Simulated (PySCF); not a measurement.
# MCl for M along the sixth-period p block

MP2 with double-zeta basis sets in PySCF, for the lowest determinant that a PBE0 search found; no spin–orbit coupling. De refers to high-spin ground-configuration atoms.

| M | basis | reference, frozen orbitals | state (unpaired electrons) | Re (Å) | ωe (cm⁻¹) | De (eV) |
| --- | --- | --- | --- | --- | --- | --- |
| Tl | def2-SVP | RHF, 9 | singlet (closed shell) | 2.509 | 307 | 4.01 |
| Pb | def2-SVP | UHF, 9 | doublet (π ↑) | 2.487 | 331 | 3.24 |
| Bi | def2-SVP | UHF, 9 | triplet (π ↑↑) | 2.475 | 344 | 2.34 |
| At | def2-SVP | RHF, 9 | singlet (closed shell) | 2.471 | 355 | 1.73 |

The shortest bond is that of AtCl (2.471 Å), the longest that of TlCl (2.509 Å). TlCl is bound most strongly (4.01 eV) and AtCl least (1.73 eV).

The state changes along the series, so neighbouring rows are not always alike in their bonding.

Correlated steps freeze 9 core orbitals. Correlated levels converge slowly with the basis: in double zeta they bind strong bonds too weakly, by up to about 1 eV, and carry superposition errors of some tenths. Spin–orbit coupling is left out, which matters for elements this heavy, above all for dissociation energies. Where the molecule has an RHF reference, its open-shell atoms are computed with UHF. States were picked by a PBE0 search and need not be the measured ground states.
